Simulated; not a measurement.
All-electron atom: the berkelium ion Bk20+ in [Xe] 4f14 5d9. All-electron calculation, scalar-relativistic Kohn-Sham, BLYP, spin-unpolarised, spherical densities, finite nucleus; Fermi nuclear charge, rms radius 5.82 fm (estimated from 0.836 A^(1/3) + 0.57 fm). Program: a radial shooting solver on a logarithmic mesh with Libxc functionals.

Normalised radial functions P(r) = r R(r), r in bohr:

```
   r/bohr * 4s, o 5p, + 5d (the largest magnitude, 2.13, reaches the edge; | marks zero, & curves that meet)
0.0005172                             &  *
0.0007715                             &   *
 0.001151                             &    *
 0.001717                             &     *
 0.002562                             &      *
 0.003821                             +o      *
 0.005701                             +o      *
 0.008505                             + o   *
  0.01269                             +*  o
  0.01893                        *    |+   o
  0.02824                  *          | +   o
  0.04179                   *         |   &
  0.06234                           o | *    +
    0.093                     o       |      +        *
   0.1387                         o   |+       *
    0.207           *         +       |        o
   0.3088  *                  +       |       o
   0.4606                 *o          |       +
   0.6872          o                * |                 +
    1.025                     o       *         +
    1.529                            o* +
    2.282                             &
```

4s: eigenvalue -2128.6 eV, 3 radial nodes at r = 0.0140, 0.0591, 0.159 bohr, <r> = 0.293 bohr, 90 % of the charge inside 0.419 bohr. 5p: eigenvalue -659.61 eV, 3 radial nodes at r = 0.0556, 0.159, 0.371 bohr, <r> = 0.655 bohr, 90 % of the charge inside 0.922 bohr. 5d: eigenvalue -519.51 eV, 2 radial nodes at r = 0.145, 0.388 bohr, <r> = 0.728 bohr, 90 % of the charge inside 1.04 bohr.

Timing: the run behind this took 0.11 s on one thread (processor not recorded).
